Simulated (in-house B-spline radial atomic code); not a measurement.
# Ionising the radon ion Rn⁶⁺ with different functionals

Computed with a radial B-spline atomic code at the basis-set limit: four-component Dirac-Coulomb Hamiltonian, Fermi nucleus of rms radius 5.6915 fm, spin-restricted, spherical fractional occupations for the functionals, and exact exchange of hybrids averaged over the configuration. The ionisation energy is the difference of two self-consistent energies, [Xe] 4f14 5d10 6s2 → [Xe] 4f14 5d10 6s1, without Breit or QED terms; ε is the level of the shell that loses the electron (mean over j).

```csv
method,rung,ΔSCF (eV),-ε(6s) (eV)
PBE0,global hybrid,91.08,86.25
CAM-B3LYP,range-separated hybrid,?,?
wB97X,range-separated hybrid,90.84,88.73
LC-wPBE,range-separated hybrid,?,?
```

Task: What does CAM-B3LYP give?

Result: ΔSCF 91.40 eV, and -ε(6s) = 88.00 eV.

Task: What does LC-wPBE give?

Result: ΔSCF 91.15 eV, and -ε(6s) = 89.27 eV.

Task: Among the functionals, which spreads more, the ΔSCF values or the orbital energies?

Result: The orbital energies: ΔSCF values span about 0.56 eV and the orbital energies 3.03 eV; here energy differences depend much less on the functional than eigenvalues do.

Task: How do they compare with the NIST value?

Result: NIST lists 88 eV ± 2 (tabulated theory, ground level to ground level). Errors run from +2.84 to +3.40 eV; all lie within about twice that uncertainty, so the table can't rank the methods.

Run times: 4 timed runs behind this took 4.3 to 16 s of wall time each, on one thread (processor not recorded).
